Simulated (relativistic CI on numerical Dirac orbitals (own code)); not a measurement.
## What each ingredient does to the levels of Fm93+

Base calculation: Dirac-Coulomb-Breit CI, orbitals from a KLI potential per configuration, QED by a radiative potential, unscaled Slater integrals.

Configurations in the expansion (outside the closed core 1s2): 2s2.2p3, 2s.2p4, 2p5, 2s2.2p2.3s, 2s2.2p2.3p, 2s2.2p2.3d, 2p4.3s, 2p4.3p, 2p4.3d, 2s.2p3.3s, 2s.2p3.3p, 2s.2p3.3d, 2s2.2p2.4s, 2s2.2p2.4p, 2s2.2p2.4d, 2s2.2p2.4f. Levels of other configurations are missing.

The lowest level and the first level of each name with at least 55 % of one term (blank where a level has no safe partner in the second run):

| Level | Base (eV) | Shift (eV) |
| --- | --- | --- |
| 2s2.2p3 2P°_3/2 | 0.0 | 0.0 |
| 2s2.2p3 4S°_3/2 | 6023.6 | +0.2 |
| 2s2.2p3 2D°_5/2 | 6041.8 | +0.2 |
| 2s2.2p3 2P°_1/2 | 6133.7 | +0.2 |
| 2s.2p4 4P_5/2 | 6601.7 | +0.5 |
| 2s.2p4 2S_1/2 | 6770.1 | +0.5 |
| 2s.2p4 4P_3/2 | 12681.0 | +0.5 |
| 2s.2p4 2D_5/2 | 12723.1 | +0.5 |
| 2s.2p4 2P_1/2 | 12843.7 | +0.5 |
| 2s.2p4 2D_3/2 | 12844.7 | +0.5 |
| 2p5 2P°_3/2 | 13483.5 | +1.2 |
| 2p5 2P°_1/2 | 19566.9 | +1.0 |
| 2s2.2p2.3s 4P_3/2 | 21774.6 | -2.6 |
| 2s2.2p2.3s 2P_1/2 | 21789.9 | -2.5 |
| 2s2.2p2.3s 2D_5/2 | 21790.1 | -2.5 |
| 2s2.2p2.3s 2D_3/2 | 21802.5 | -2.5 |
| 2s2.2p2.3p 2F°_7/2 | 23738.0 | -2.0 |
| 2s2.2p2.3p 2D°_5/2 | 23784.5 | -1.8 |
| 2s2.2p2.3d 4D_1/2 | 23888.2 | -2.9 |
| 2s2.2p2.3d 2G_7/2 | 23888.4 | -2.7 |

At this charge energies of transitions that change n are usually good to better than 1 %, and those within a shell (Δn = 0) to a few per cent.

**Question.** One thing was changed in a second run, which moved the levels as shown. Which?
A. configuration mixing switched off
B. only the first 3 configurations
C. QED terms removed
D. one mean potential for all configurations
E. Breit term removed

**Answer.** D. One mean potential for all configurations. One potential for all configurations removes the relaxation of the orbitals, which moves whole configurations and changes the integrals a little.

LS names give the leading component of a level, which can be under half, so a name can repeat, a term be missing and a line seem to break the LS rules.

Timing: of two timed runs behind this, the shorter needed 0.9 s of wall time and the longer 1.1 s, on one thread (processor not recorded).
